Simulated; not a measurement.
Sc+, 20 electrons, occupied as [Ar] 3d1 4s1 (the NIST ground configuration). Calculated with a radial shooting solver on a logarithmic mesh with Libxc functionals: scalar-relativistic Kohn-Sham, HCTH/407, spin-unpolarised, spherical densities, point nucleus.

Radial electron density D(r) = 4 pi r^2 rho(r):

```
   r/bohr * D(r) (the largest magnitude, 26.2, reaches the edge; | marks zero)
 0.003635 | *
 0.004164 |  *
 0.004771 |  *
 0.005466 |   *
 0.006262 |    *
 0.007232 |      *
 0.008286 |       *
 0.009493 |         *
  0.01088 |            *
  0.01246 |               *
  0.01428 |                  *
  0.01649 |                      *
  0.01889 |                          *
  0.02164 |                               *
  0.02479 |                                   *
   0.0284 |                                        *
   0.0328 |                                            *
  0.03758 |                                                *
  0.04306 |                                                  *
  0.04933 |                                                   *
  0.05652 |                                                   *
  0.06527 |                                                *
  0.07478 |                                             *
  0.08567 |                                          *
  0.09815 |                                       *
   0.1125 |                                      *
   0.1299 |                                      *
   0.1488 |                                         *
   0.1705 |                                              *
   0.1953 |                                                   *
   0.2238 |                                                      *
   0.2563 |                                                      *
   0.2961 |                                                 *
   0.3392 |                                          *
   0.3886 |                                *
   0.4452 |                       *
   0.5101 |                *
   0.5891 |              *
   0.6749 |              *
   0.7732 |                *
   0.8858 |                  *
    1.015 |                  *
    1.172 |               *
    1.343 |           *
    1.538 |        *
    1.763 |    *
    2.019 |  *
    2.332 | *
    2.672 |*
    3.061 |*
    3.507 |*
    4.018 |*
    4.603 *
    5.316 *
    6.091 *
    6.978 *
    7.995 *
    9.159 *
```

D(r) has 3 maxima, at r = 0.0505, 0.239, 0.937 bohr, and minima at 0.115, 0.608 bohr, inside which lie 2.14, 10.38 electrons.

The run behind this needed 0.09 s on one thread (processor not recorded).
